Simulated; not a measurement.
Task: Coherent X-ray form factor from a spherical all-electron density. Method: scalar-relativistic Kohn-Sham, r2SCAN, spin-unpolarised, spherical densities, finite nucleus; meta-GGA in the generalised Kohn-Sham scheme; Fermi nuclear charge, rms radius of each element as measured or else 0.836 A^(1/3) + 0.57 fm; computed with a radial shooting solver on a logarithmic mesh with Libxc functionals.

| sin(theta)/lambda (1/angstrom) | f0 (electrons) |
|---|---|
| 0.05 | 99.976 |
| 0.1 | 97.172 |
| 0.15 | 93.182 |
| 0.2 | 88.568 |
| 0.25 | 83.725 |
| 0.3 | 78.916 |
| 0.4 | 70.037 |
| 0.5 | 62.568 |
| 0.6 | 56.448 |
| 0.8 | 47.164 |
| 1 | 40.453 |
| 1.25 | 34.186 |
| 1.5 | 29.190 |
| 2 | 21.377 |

The species is in the configuration that NIST lists as its ground one. Which atom or ion scatters so?

Result: The lawrencium ion Lr2+, [Rn] 5f14 7s1. Extrapolating in s^2 from the first two rows gives f0(0) = 100.9, near the electron count 101; among species with that count, the fall with angle is slower the higher Z, and the table is that of Z = 103; from so few rows the species is fixed only to a neighbour or two.

Timing: the calculation behind this took 0.29 s on one thread (processor not recorded).
